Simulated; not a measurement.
Start from `C[CH2][GaH][SeH]` and change one atom or group to get `C[CH2][GaH][CH3]`.

PBE0-D4/def2-TZVP geometries, multiplicity 1. Each molecule was computed in one conformer, which needn't be the lowest.

Scalar relativity is left out up to krypton.

```csv
property,`C[CH2][GaH][SeH]`
LUMO energy (PBE/def2-TZVPP) / eV,-1.88
HOMO energy (PBE/def2-TZVPP) / eV,-6.04
HOMO–LUMO gap (PBE/def2-TZVPP) / eV,4.16
size of the dipole moment (B3LYP/def2-TZVPP) / D,1.93
size of the dipole moment (PBE/def2-TZVPP) / D,1.89
LUMO energy (PBE0/def2-TZVPP) / eV,-1.12
```

Give the same properties after the change, and the shifts. (An estimate is asked.)

The program gave:
| property | `C[CH2][GaH][CH3]` | shift |
| --- | --- | --- |
| LUMO energy (PBE/def2-TZVPP) / eV | -1.76 | 0.12 |
| HOMO energy (PBE/def2-TZVPP) / eV | -6.05 | -0.01 |
| HOMO–LUMO gap (PBE/def2-TZVPP) / eV | 4.29 | 0.13 |
| size of the dipole moment (B3LYP/def2-TZVPP) / D | 0.57 | -1.36 |
| size of the dipole moment (PBE/def2-TZVPP) / D | 0.61 | -1.28 |
| LUMO energy (PBE0/def2-TZVPP) / eV | -0.94 | 0.18 |

With PBE0 the HOMO falls by 0.12 eV and the LUMO rises by 0.18 eV, so the gap widens by about 0.30 eV. PBE moves the HOMO by -0.01 eV and ωB97M-V by -0.19 eV. Dipoles are sizes alone; their direction can turn.

B3LYP here is the variant with VWN-RPA as its local correlation; programs differ in this.

Spin–orbit coupling is left out; it splits and shifts lone-pair levels of the heavy atoms by tenths of an eV.

Positive LUMOs are unbound, so they and the gaps depend on the basis.

Wall-clock times of runs on species here (11 to 13 atoms): PBE0-D4/def2-TZVPP single point (2 runs), 2.8 to 4.1 s each; B97M-V/def2-TZVPP single point, 8.5 s; wB97M-V/def2-TZVPP single point (2 runs), 11 to 15 s each; PBE0-D4/def2-TZVP relaxation (2 runs), 28 to 42 s each; PBE0-D4/def2-TZVP vibrational analysis, 2.6 min. They ran on 4 threads of Arm Neoverse V2 (where recorded). Some hosts were shared, and the program was a development build.
